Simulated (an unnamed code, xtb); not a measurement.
Species: LaO, charge 1, multiplicity 1. SMILES: [O]=[La+]

Atoms: La1, O2. Bonds: La1-O2.

Optimised bond lengths (Å) and angles (degrees) at several levels: GFN-FF with xtb; GFN2-xTB with xtb; HF/def2-TZVP with the unnamed code; PBE/def2-TZVP with the unnamed code; MP2/def2-TZVP with the unnamed code.

```tsv
coordinate	GFN-FF	GFN2-xTB	HF/def2-TZVP	PBE/def2-TZVP	MP2/def2-TZVP
La1-O2	?	2.291	1.834	1.888	1.916
```

Problem. Complete the blanks.

Solution. 
- La1-O2, GFN-FF: 1.687
